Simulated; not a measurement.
Program: an electronic-structure code. Geometries: PBE0-D4/def2-TZVP. ΔE: electronic, gas phase. CBS: MP2 limit from def2 TZ/QZ plus the TZ coupled-cluster correction, frozen cores. This one scheme is used for every species. DFT in def2-TZVPP. B3LYP here is the variant with VWN-RPA as its local correlation; programs differ in this. One conformer a species, not always the lowest.

Reaction (isomerisation): `C[Si](O)(O)F` → `O[SiH2]OCF`

```csv
level,ΔE (kcal/mol)
ωB97M-V,76.8
B2PLYP,76.2
r2SCAN,77.4
B3LYP,74.1
HF/def2-TZVPP,73.8
MP2/def2-TZVPP,79.8
SCS-MP2/def2-QZVPP,78.0
CCSD/CBS(def2),78.8
```

(1) What does CCSD(T)/CBS give? (An estimate is asked.)

Largest T1 diagnostic among the species: 0.012.

Answers

(1) Computed: +78.5 kcal/mol. The listed levels differ from it by -1.7, -2.3, -1.1, -4.4, -4.7, 1.3, -0.5, 0.3 kcal/mol.

In def2-TZVPP, CCSD(T) changes the Hartree–Fock value by +2.8 kcal/mol (the triples alone add −0.2 kcal/mol) and MP2 changes it by +6.0 kcal/mol. From PBE to PBE0 (25 % exact exchange), in def2-TZVPP and without D4, ΔE moves by +2.2 kcal/mol.

CCSD(T)/CBS has its own doubt, a few kJ/mol and more with outer-core shells, so smaller differences from it don't rank the levels.

Wall times of runs on species here (10 atoms): PBE0-D4/def2-TZVPP single point (2 runs), 3.9 to 6.5 s each on 2 to 4 threads; PBE0-D4/def2-TZVP vibrational analysis, 1.8 min on one NVIDIA H100 GPU, with 2 threads. They ran on AMD EPYC 7R13 or Arm Neoverse N1. The hosts and some GPUs were shared, and the program was a development build.
